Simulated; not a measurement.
CH₈AlBSi (`C[BH][AlH][SiH3]`), relaxed with RKS PBE-D4/def2-SVP in the Gaussian-basis code of the program from a rough embedded geometry. The force threshold is 0.03 eV/Å; the program also tests the step.

Charge 0, multiplicity 1.

Start:

```xyz
12

C     1.845   -0.571    0.164
B     1.364    0.896    0.233
Al   -0.625    1.259   -0.002
Si   -2.201   -0.568   -0.301
H     1.430   -1.204    0.972
H     1.664   -1.053   -0.792
H     2.981   -0.599    0.330
H     2.077    1.771    0.425
H    -1.213    2.784    0.107
H    -2.054   -1.441    0.839
H    -1.743   -1.241   -1.540
H    -3.525   -0.032   -0.435
```

```json
{"step": "1", "energy (eV)": "-16299.4590", "largest force (eV/Å)": "2.425", "largest move (Å)": "0.000"}
{"step": "2", "energy (eV)": "-16299.9377", "largest force (eV/Å)": "0.783", "largest move (Å)": "0.193"}
{"step": "3", "energy (eV)": "-16299.9743", "largest force (eV/Å)": "0.175", "largest move (Å)": "0.069"}
{"step": "4", "energy (eV)": "-16299.9781", "largest force (eV/Å)": "0.089", "largest move (Å)": "0.025"}
{"step": "5", "energy (eV)": "-16299.9933", "largest force (eV/Å)": "0.210", "largest move (Å)": "0.192"}
{"step": "6", "energy (eV)": "-16300.0037", "largest force (eV/Å)": "0.102", "largest move (Å)": "0.056"}
{"step": "7", "energy (eV)": "-16300.0150", "largest force (eV/Å)": "0.223", "largest move (Å)": "0.111"}
{"step": "8", "energy (eV)": "-16300.0321", "largest force (eV/Å)": "0.177", "largest move (Å)": "0.200"}
{"step": "9", "energy (eV)": "-16300.0562", "largest force (eV/Å)": "0.106", "largest move (Å)": "0.155"}
{"step": "10", "energy (eV)": "-16300.0778", "largest force (eV/Å)": "0.220", "largest move (Å)": "0.195"}
{"step": "11", "energy (eV)": "-16300.0855", "largest force (eV/Å)": "0.466", "largest move (Å)": "0.195"}
{"step": "12", "energy (eV)": "-16300.0947", "largest force (eV/Å)": "0.452", "largest move (Å)": "0.195"}
{"step": "13", "energy (eV)": "-16300.1179", "largest force (eV/Å)": "0.402", "largest move (Å)": "0.059"}
{"step": "14", "energy (eV)": "-16300.1361", "largest force (eV/Å)": "0.182", "largest move (Å)": "0.110"}
{"step": "15 (rejected)", "energy (eV)": "-16300.1241", "largest force (eV/Å)": "0.731", "largest move (Å)": "0.200"}
{"step": "16", "energy (eV)": "-16300.1465", "largest force (eV/Å)": "0.101", "largest move (Å)": "0.099"}
{"step": "17", "energy (eV)": "-16300.1515", "largest force (eV/Å)": "0.099", "largest move (Å)": "0.097"}
{"step": "18", "energy (eV)": "-16300.1562", "largest force (eV/Å)": "0.143", "largest move (Å)": "0.146"}
{"step": "19", "energy (eV)": "-16300.1601", "largest force (eV/Å)": "0.158", "largest move (Å)": "0.057"}
{"step": "20", "energy (eV)": "-16300.1624", "largest force (eV/Å)": "0.080", "largest move (Å)": "0.045"}
{"step": "21", "energy (eV)": "-16300.1633", "largest force (eV/Å)": "0.039", "largest move (Å)": "0.055"}
{"step": "22", "energy (eV)": "-16300.1635", "largest force (eV/Å)": "0.024", "largest move (Å)": "0.025"}
```

End:

```xyz
12

C     2.363   -0.333   -0.061
B     1.253    0.589    0.546
Al   -0.621    1.104   -0.308
Si   -2.545   -0.439   -0.095
H     2.143   -1.319    0.427
H     2.347   -0.512   -1.153
H     3.393   -0.082    0.271
H     1.449    0.968    1.698
H    -0.878    2.480   -1.109
H    -2.482   -1.281    1.157
H    -2.524   -1.410   -1.256
H    -3.896    0.234   -0.117
```

Hardware: 2 threads of an AMD EPYC 7571 on a shared host. Wall time 94 s, peak host memory 0.17 GiB.
